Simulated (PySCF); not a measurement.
## Polarisability and C₆ of Fr+ (francium, charge +1)

[Rn], closed-shell 1S. Calculation: PySCF 2.14, in aug-cc-pwCVTZ-X2C with one added diffuse shell each of s, p, d, f type (13s12p10d6f, 141 functions); scalar relativity by spin-free X2C-1e. Coupled (time-dependent) response in atomic units; α is the mean over directions.

| method | mean α (bohr³) | C₆ (like pair) | S(−4) |
| --- | --- | --- | --- |
| PBE | 20.52 | 209.5 | 58.25 |

S(−4) is the Cauchy moment in α(ω) = α(0) + S(−4) ω² + …

α(iu) at PBE:

```json
{"u (hartree)": "0", "α(iu) (bohr³)": "20.52"}
{"u (hartree)": "0.0500", "α(iu) (bohr³)": "20.38"}
{"u (hartree)": "0.100", "α(iu) (bohr³)": "19.96"}
{"u (hartree)": "0.200", "α(iu) (bohr³)": "18.47"}
{"u (hartree)": "0.300", "α(iu) (bohr³)": "16.51"}
{"u (hartree)": "0.500", "α(iu) (bohr³)": "12.56"}
{"u (hartree)": "0.750", "α(iu) (bohr³)": "8.858"}
{"u (hartree)": "1.00", "α(iu) (bohr³)": "6.474"}
{"u (hartree)": "1.50", "α(iu) (bohr³)": "3.903"}
{"u (hartree)": "2.00", "α(iu) (bohr³)": "2.651"}
{"u (hartree)": "3.00", "α(iu) (bohr³)": "1.490"}
{"u (hartree)": "5.00", "α(iu) (bohr³)": "0.6709"}
```

A single London oscillator, α(iu) = α/(1 + u²/ω²), gives C₆ = (3/4) ω α². Matching the computed C₆ needs ω = 4 × 209.5 / (3 × 20.52²) = 0.663 hartree.

For an ion, C₆ is the dispersion term alone; charge-induced terms of lower order in 1/R come first.

Spin-orbit coupling, which splits the p, d and f shells strongly at this Z, is absent.

Timing: the PySCF run behind this took 25 s of wall time on 2 threads of Arm Neoverse V1. The host was shared with other jobs, which can slow a run. Work shared with other runs, such as the integrals, isn't counted.
